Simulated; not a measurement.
Reactions of Cl₂GeH₂S, SMILES `[SH][GeH]([Cl])[Cl]`.

Isolated molecules relaxed with PBE0-D4/def2-TZVP; ΔE leaves out vibrations. CBS: MP2 limit from def2 TZ/QZ plus the TZ coupled-cluster correction, frozen cores. This one scheme is used for every species, atoms too. Functionals use def2-TZVPP. Open shells (•) are unrestricted, without spin–orbit coupling. Spin–orbit coupling would lower the free atoms: a little for Cl, S; clearly for Ge. Bonds to Ge, Se are less sure, by a few kJ/mol each and by 10 to 20 or more in all where they break to atoms, as the def2 sets lack core-valence functions. Scalar relativity is left out up to krypton. One conformer a species, not always the lowest.

| reaction | PBE-D4 (kJ/mol) | B2PLYP (kJ/mol) | ωB97X-V (kJ/mol) | CCSD(T)/CBS(def2) (kJ/mol) |
| --- | --- | --- | --- | --- |
| `[SH][GeH]([Cl])[Cl]` + `[CH3][Al]([Cl])[O][SiH3]` → `[SH][Ge]([Cl])([Cl])[Cl]` + `[CH3][AlH][O][SiH3]` | 98 | 105 | 102 | 107 |
| `[SH][GeH]([Cl])[Cl]` → 2 Cl• + Ge• + 2 H• + S• | 1685 | 1621 | 1684 | 1670 |
| `[SH][GeH]([Cl])[Cl]` + H• → `[SH][Ge]([Cl])[Cl]`• + H₂ | -124 | -117 | -100 | -103 |
| `[SH][GeH]([Cl])[Cl]` + `[CH3]`• → `[SH][Ge]([Cl])[Cl]`• + CH₄ | -148 | -128 | -120 | -115 |
| `[SH][GeH]([Cl])[Cl]` + `COC(O)[SeH]` → `[Cl][GeH]([Cl])[SeH]` + `COC(O)S` | -13 | -13 | -14 | -13 |
| `[SH][GeH]([Cl])[Cl]` → Cl• + `[SH][GeH][Cl]`• | 391 | 383 | 404 | 408 |
| `[SH][GeH]([Cl])[Cl]` + `N=C=O` → `O=C=[N][GeH]([Cl])[Cl]` + H₂S | 13 | 0 | -1 | 0 |
| `[SH][GeH]([Cl])[Cl]` + H–F → `[F][GeH]([SH])[Cl]` + HCl | 9 | 3 | 2 | 11 |
| `[SH][GeH]([Cl])[Cl]` → `[Cl][Ge][Cl]` + H₂S | 78 | 79 | 102 | 90 |
| `[SH][GeH]([Cl])[Cl]` → Cl₂ + `[SH][GeH]` | 391 | 408 | 428 | 414 |

Largest T1 diagnostic: 0.018, for `N=C=O`.

Wall times of runs on species here (2 to 11 atoms): PBE-D4/def2-TZVPP single point (21 runs), 0.1 to 4.9 s each on 2 to 4 threads; PBE0-D4/def2-TZVP vibrational analysis (19 runs), 0.15 s to 3.7 min each on 2 to 4 threads, plus one NVIDIA H100 GPU for one of the runs. They ran on various AMD EPYC, Arm Neoverse and Intel Xeon processors (where recorded). Some hosts and some GPUs were shared, and the program was a development build.
